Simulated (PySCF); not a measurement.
Isomers of C6H9NO2S, mass 159.035 u with the commonest isotopes. The calculation used PBE0/pcSseg-1 in PySCF (dipole) on a GFN2-xTB geometry, gas phase. One conformer each, none proved a minimum here; rigid rotors.

Problem. Order these by rotational constant B, largest first.
A. `[CH2:1]=[N:2][C:3]1=[C:4]([CH3:5])[CH2:6][S:7](=[O:8])(=[O:9])[CH2:10]1` with C1–N2–C3–C4 -175°, C3–C4–C6–S7 22°, C4–C6–S7–O8 85°, C6–S7–C10–C3 28°, N2–C3–C10–S7 157°
B. `[CH2:1]=[N:2][CH2:3][C:4]1=[CH:5][CH2:6][S:7](=[O:8])(=[O:9])[CH2:10]1` with C1–N2–C3–C4 118°, N2–C3–C4–C5 -121°, C4–C5–C6–S7 -20°, C5–C6–S7–O8 141°, C6–S7–C10–C4 -26°, C3–C4–C10–S7 -157°
C. `[CH3:1]/[CH:2]=[N:3]/[C:4]1=[CH:5][CH2:6][S:7](=[O:8])(=[O:9])[CH2:10]1` with C2–N3–C4–C5 -50°, C4–C5–C6–S7 20°, C5–C6–S7–O8 -142°, C6–S7–C10–C4 28°, N3–C4–C10–S7 150°
D. `[CH2:1]=[N:2][C:3]1=[CH:4][CH2:5][CH2:6][S:7](=[O:8])(=[O:9])[CH2:10]1` with C1–N2–C3–C4 50°, C3–C4–C5–C6 -26°, C4–C5–C6–S7 58°, C5–C6–S7–O8 51°, C6–S7–C10–C3 41°

Solution. A (917.2 MHz), D (846.9 MHz), B (719.3 MHz), C (580.6 MHz).

Problem. Order these by rotational constant A, largest first.
A. `[CH2:1]=[N:2][C:3]1=[C:4]([CH3:5])[CH2:6][S:7](=[O:8])(=[O:9])[CH2:10]1` with C1–N2–C3–C4 -175°, C3–C4–C6–S7 22°, C4–C6–S7–O8 85°, C6–S7–C10–C3 28°, N2–C3–C10–S7 157°
B. `[CH2:1]=[N:2][C:3]1=[CH:4][CH2:5][CH2:6][S:7](=[O:8])(=[O:9])[CH2:10]1` with C1–N2–C3–C4 50°, C3–C4–C5–C6 -26°, C4–C5–C6–S7 58°, C5–C6–S7–O8 51°, C6–S7–C10–C3 41°
C. `[CH2:1]=[N:2][CH2:3][C:4]1=[CH:5][CH2:6][S:7](=[O:8])(=[O:9])[CH2:10]1` with C1–N2–C3–C4 118°, N2–C3–C4–C5 -121°, C4–C5–C6–S7 -20°, C5–C6–S7–O8 141°, C6–S7–C10–C4 -26°, C3–C4–C10–S7 -157°
D. `[CH3:1]/[CH:2]=[N:3]/[C:4]1=[CH:5][CH2:6][S:7](=[O:8])(=[O:9])[CH2:10]1` with C2–N3–C4–C5 -50°, C4–C5–C6–S7 20°, C5–C6–S7–O8 -142°, C6–S7–C10–C4 28°, N3–C4–C10–S7 150°

Solution. D (3389 MHz), C (2474 MHz), B (2285 MHz), A (1945 MHz).

Problem. Order these by radius of gyration √(Σ m r²/M), largest first.
A. `[CH2:1]=[N:2][C:3]1=[CH:4][CH2:5][CH2:6][S:7](=[O:8])(=[O:9])[CH2:10]1` with C1–N2–C3–C4 50°, C3–C4–C5–C6 -26°, C4–C5–C6–S7 58°, C5–C6–S7–O8 51°, C6–S7–C10–C3 41°
B. `[CH3:1]/[CH:2]=[N:3]/[C:4]1=[CH:5][CH2:6][S:7](=[O:8])(=[O:9])[CH2:10]1` with C2–N3–C4–C5 -50°, C4–C5–C6–S7 20°, C5–C6–S7–O8 -142°, C6–S7–C10–C4 28°, N3–C4–C10–S7 150°
C. `[CH2:1]=[N:2][CH2:3][C:4]1=[CH:5][CH2:6][S:7](=[O:8])(=[O:9])[CH2:10]1` with C1–N2–C3–C4 118°, N2–C3–C4–C5 -121°, C4–C5–C6–S7 -20°, C5–C6–S7–O8 141°, C6–S7–C10–C4 -26°, C3–C4–C10–S7 -157°

Solution. B (2.460 Å), C (2.287 Å), A (2.182 Å).

| SMILES | point group | Ia (u·Å²) | Ib (u·Å²) | Ic (u·Å²) | κ | μa (D) | μb (D) | μc (D) |
| --- | --- | --- | --- | --- | --- | --- | --- | --- |
| C=NC1=CCCS(=O)(=O)C1 | C1 | 221.17 | 596.73 | 696.16 | -0.84 | 4.19 | 2.81 | 0.98 |
| C/C=N/C1=CCS(=O)(=O)C1 | C1 | 149.11 | 870.39 | 904.94 | -0.98 | 5.66 | 2.66 | 1.81 |
| C=NC1=C(C)CS(=O)(=O)C1 | C1 | 259.87 | 551.01 | 699.86 | -0.68 | 3.88 | 0.52 | 1.86 |
| C=NCC1=CCS(=O)(=O)C1 | C1 | 204.29 | 702.60 | 756.12 | -0.94 | 4.51 | 3.95 | 0.24 |

Time and hardware: 4 timed runs behind this (PBE0/pcSseg-1 NMR shielding; inputs of 19 atoms) needed 46 to 57 s of wall time each, on one thread of Intel Xeon Platinum 8375C. The hosts were shared with other jobs, which can slow a run.
